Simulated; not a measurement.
Reaction (substitution at a C–O bond): `BOC(C)=O` + `COCO` → `COCOC(C)=O` + `BO`

Isolated molecules relaxed with PBE0-D4/def2-TZVP; ΔE leaves out vibrations. CCSD(T)/CBS adds triple-zeta CCSD(T) − MP2 to the extrapolated MP2 energy (def2 sets, frozen cores). This one scheme is used for every species. Functionals use def2-TZVPP. Each species was taken in one conformer, which may not be the lowest.

| level | ΔE (kcal/mol) | difference from CCSD(T)/CBS |
| --- | --- | --- |
| r2SCAN-D4 | -8.5 | -0.8 |
| B2PLYP | -7.4 | 0.3 |
| PBE | -7.7 | 0.0 |
| r2SCAN | -8.2 | -0.5 |
| PBE0 | -7.3 | 0.4 |
| HF/def2-TZVPP | -5.4 | 2.3 |
| CCSD/def2-TZVPP | -7.3 | 0.4 |
| HF/def2-QZVPP | -5.3 | 2.4 |
| MP2/def2-QZVPP | -8.1 | -0.4 |
| SCS-MP2/def2-QZVPP | -7.4 | 0.3 |
| CCSD(T)/CBS | -7.7 | 0 |

Largest T1 diagnostic among the species: 0.015.

In def2-TZVPP, CCSD(T) changes the Hartree–Fock value by −2.6 kcal/mol (the triples alone add −0.6 kcal/mol) and MP2 changes it by −2.9 kcal/mol. The D4 term adds −1.1 kcal/mol with B3LYP and −0.7 kcal/mol with PBE0; it sums over pairs of atoms, weighted by their polarisabilities, and B3LYP, whose exchange is more repulsive, gets the larger term.

B3LYP here is the variant with VWN-RPA as its local correlation; programs differ in this.

CCSD(T)/CBS has its own doubt, a few kJ/mol and more with outer-core shells, so smaller differences from it don't rank the levels.

Wall-clock times of runs on species here (5 to 15 atoms): PBE0-D4/def2-TZVPP single point (4 runs), 0.65 to 4.8 s each on 2 to 4 threads, plus one NVIDIA H100 GPU for one of the runs; PBE0-D4/def2-TZVP vibrational analysis (2 runs), 13 to 94 s each on 2 to 4 threads. They ran on AMD EPYC 7R13 or Arm Neoverse V1 (where recorded). Some hosts and some GPUs were shared, so the times are rough. The program was a development build.
